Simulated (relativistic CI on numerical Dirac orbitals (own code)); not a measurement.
## Line list: Electric-dipole lines, Es⁷⁸⁺

Method of calculation: Dirac-Coulomb-Breit CI, orbitals from a KLI potential per configuration, model QED, unscaled Slater integrals (own radial code, finite nucleus).

Configurations in the expansion (outside the closed core [Ne]): 3s2 3p6 3d3, 3s2 3p5 3d4, 3s 3p6 3d4, 3s2 3p6 3d2 4s, 3s2 3p6 3d2 4p, 3s2 3p6 3d2 4d, 3s2 3p5 3d3 4s, 3s2 3p6 3d2 4f, 3s2 3p5 3d3 4p, 3s2 3p6 3d 4s 4p, 3s 3p6 3d3 4s, 3s2 3p6 3d2 5s, 3s2 3p6 3d2 5p, 3s 3p6 3d3 4p, 3s2 3p6 3d 4p 4d, 3p6 3d4 4p, 3s2 3p6 3d2 5d, 3s2 3p6 3d2 5f, 3s 3p6 3d2 4s 4p, 3p6 3d5, 3p5 3d6, 3p5 3d5 4s, 3s2 3p6 3d 4s2, 3s2 3p6 4s2 4p, 3s2 3p6 4s2 4d, 3s2 3p6 3d 4s 4d, 3s2 3p6 4s 4p 4d, 3s2 3p6 4s 4d2, 3s2 3p5 3d 4s2 4d, 3s2 3p6 3d 4p2, 3s2 3p6 4s 4p2, 3s2 3p6 4p3, 3s2 3p6 4p2 4d, 3s2 3p5 3d 4s 4p2, 3p6 3d4 4s, 3p5 3d4 4s2, 3s 3p6 3d2 4s2, 3s 3p6 3d 4s2 4p, 3s 3p6 3d 4s2 4d. Double excitations out of closed p, d and f shells are left out; levels of such configurations are missing from the list, as are those of other unlisted configurations, and high levels can miss mixing partners. These lack a partner that the ground configuration has and come out too high: 3s2 3p5 3d3 4p.

```tsv
λ vac (nm)	Lower	Upper	A (s⁻¹)	gf	Branching (%)
0.28242	3s2 3p6 3d3 2H_9/2 [4]	3s2 3p5 3d3 4s 2H°_9/2 [336]	6.97e+13	8.33e-01	71.8
0.28320	3s2 3p6 3d3 2D_3/2 [1]	3s2 3p5 3d3 4s 2F°_5/2 [282]	1.30e+14	9.36e-01	99.7
0.28369	3s2 3p6 3d3 4F_5/2 [2]	3s2 3p5 3d3 4s 4G°_7/2 [312]	1.01e+14	9.73e-01	88.7
0.28386	3s2 3p6 3d3 2H_9/2 [4]	3s2 3p5 3d3 4s 2H°_11/2 [321]	1.07e+14	1.55e+00	99.7
0.63461	3s2 3p6 3d3 2G_7/2 [5]	3s2 3p5 3d4 2D°_5/2 [145]	3.25e+13	1.18e+00	40.2
0.63730	3s2 3p6 3d3 2H_9/2 [4]	3s2 3p5 3d4 2F°_7/2 [144]	5.12e+13	2.49e+00	64.5
0.63895	3s2 3p6 3d3 4F_9/2 [10]	3s2 3p5 3d4 4D°_7/2 [165]	2.59e+13	1.27e+00	41.2
0.63994	3s2 3p6 3d3 4F_7/2 [9]	3s2 3p5 3d4 2F°_5/2 [161]	3.55e+13	1.31e+00	62.4
0.64103	3s2 3p6 3d3 2H_11/2 [12]	3s2 3p5 3d4 2G°_9/2 [167]	4.36e+13	2.69e+00	96.6
0.64220	3s2 3p6 3d3 4F_9/2 [10]	3s2 3p5 3d4 2G°_9/2 [160]	2.14e+13	1.32e+00	40.5
0.64349	3s2 3p6 3d3 2F_7/2 [15]	3s2 3p5 3d4 2F°_7/2 [169]	3.90e+13	1.94e+00	66.3
0.64370	3s2 3p6 3d3 4P_5/2 [14]	3s2 3p5 3d4 4D°_7/2 [165]	3.32e+13	1.65e+00	52.8
0.64524	3s2 3p6 3d3 2H_11/2 [12]	3s2 3p5 3d4 2H°_11/2 [162]	4.90e+13	3.67e+00	76.0
0.64526	3s2 3p6 3d3 2D_3/2 [1]	3s2 3p5 3d4 4D°_1/2 [137]	6.92e+13	8.64e-01	99.9
0.64797	3s2 3p6 3d3 2D_5/2 [7]	3s2 3p5 3d4 2D°_5/2 [145]	3.60e+13	1.36e+00	44.4
0.65406	3s2 3p6 3d3 2G_7/2 [5]	3s2 3p5 3d4 2G°_7/2 [142]	1.92e+13	9.85e-01	57.9
0.65536	3s2 3p6 3d3 2H_9/2 [4]	3s2 3p5 3d4 2H°_9/2 [140]	2.70e+13	1.74e+00	83.0
0.67769	3s2 3p5 3d4 2K°_15/2 [43]	3s 3p6 3d4 2I_13/2 [208]	4.12e+13	3.97e+00	57.8
0.67862	3s2 3p5 3d4 2H°_11/2 [23]	3s 3p6 3d4 2G_9/2 [172]	4.30e+13	2.97e+00	60.1
1.5729	3s2 3p6 3d3 2H_11/2 [12]	3s2 3p5 3d4 2G°_9/2 [121]	5.66e+12	2.10e+00	94.6
1.5732	3s2 3p6 3d3 4F_5/2 [2]	3s2 3p5 3d4 2D°_5/2 [72]	3.17e+12	7.06e-01	74.9
1.5759	3s2 3p6 3d3 2H_9/2 [4]	3s2 3p5 3d4 2F°_7/2 [79]	2.70e+12	8.04e-01	95.5
1.5810	3s2 3p6 3d3 2D_3/2 [1]	3s2 3p5 3d4 2D°_3/2 [32]	5.67e+12	8.50e-01	99.3
1.5860	3s2 3p6 3d3 2G_7/2 [5]	3s2 3p5 3d4 2F°_5/2 [77]	4.57e+12	1.03e+00	87.9
1.5879	3s2 3p6 3d3 2H_9/2 [4]	3s2 3p5 3d4 2H°_9/2 [76]	5.41e+12	2.04e+00	86.8
1.5913	3s2 3p6 3d3 2D_5/2 [7]	3s2 3p5 3d4 2D°_5/2 [83]	5.56e+12	1.27e+00	89.9
1.5934	3s2 3p6 3d3 2G_7/2 [5]	3s2 3p5 3d4 2G°_7/2 [75]	4.48e+12	1.36e+00	74.3
1.6003	3s2 3p6 3d3 2D_3/2 [1]	3s2 3p5 3d4 2F°_5/2 [31]	5.08e+12	1.17e+00	99.1
1.6132	3s2 3p6 3d3 4F_9/2 [10]	3s2 3p5 3d4 2H°_9/2 [109]	4.26e+12	1.66e+00	89.1
1.6222	3s2 3p6 3d3 2H_11/2 [12]	3s2 3p5 3d4 2H°_11/2 [112]	4.27e+12	2.02e+00	92.5
```

Terms are leading LS components. Brackets give the number of a level in order of energy, since labels repeat. The list gives strong lines, with weight on those to low levels, without lines whose two gauges differ by over a factor of 2.5, among the lowest 400 of 3762 levels, so that lines to higher ones, which can be the strongest, are missing. Levels whose partners in the same complex of configurations lie outside the list can be far off, and so can their lines. Rates are taken at the computed energies, electric ones in the length gauge.

At this charge energies of transitions that change n are usually good to better than 1 %, and those within a shell (Δn = 0) to a few per cent.

LS names give the leading component of a level, which can be under half, so a name can repeat, a term be missing and a line seem to break the LS rules.

Run time: the calculation behind this took 3.3 s on one thread of Arm Neoverse V2. The host was shared with other jobs.
